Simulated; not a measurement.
All-electron atom: Hf IX in [Kr] 4d10 4f11 5s1 5p6 (not the ground configuration). All-electron calculation, scalar-relativistic Kohn-Sham, PBEsol, spin-polarised, spherical densities, finite nucleus; open shells are filled with parallel spins first (spin-orbit coupling, left out, can overturn this in heavy ions); Fermi nuclear charge, rms radius 5.347 fm. Program: a radial shooting solver on a logarithmic mesh with Libxc functionals.

Normalised radial functions P(r) = r R(r), r in bohr:

r	4d up	4d down
0.0009127	0.0000	0.0000
0.001198	0.0000	0.0000
0.001572	0.0001	0.0001
0.002064	0.0001	0.0001
0.002709	0.0002	0.0002
0.003556	0.0005	0.0005
0.004668	0.0011	0.0010
0.006127	0.0022	0.0022
0.008042	0.0045	0.0045
0.01056	0.0093	0.0093
0.01385	0.0189	0.0189
0.01819	0.0376	0.0375
0.02387	0.0726	0.0725
0.03133	0.1351	0.1350
0.04113	0.2393	0.2390
0.05441	0.4016	0.4012
0.07142	0.6061	0.6055
0.09375	0.8076	0.8066
0.1231	0.8954	0.8942
0.1615	0.7186	0.7171
0.212	0.1828	0.1812
0.2783	-0.6056	-0.6065
0.3653	-1.3020	-1.3018
0.4794	-1.5384	-1.5382
0.6293	-1.2534	-1.2536
0.826	-0.7293	-0.7296
1.084	-0.2959	-0.2967
1.423	-0.0780	-0.0787
1.868	-0.0119	-0.0121
2.452	-0.0009	-0.0009
3.218	0.0000	0.0000

4d up: eigenvalue -353.09 eV, 1 radial node at r = 0.227 bohr, <r> = 0.526 bohr, 90 % of the charge inside 0.787 bohr. 4d down: eigenvalue -349.59 eV, 1 radial node at r = 0.227 bohr, <r> = 0.527 bohr, 90 % of the charge inside 0.787 bohr.

Cost: the run behind this took 0.31 s on one thread (processor not recorded).
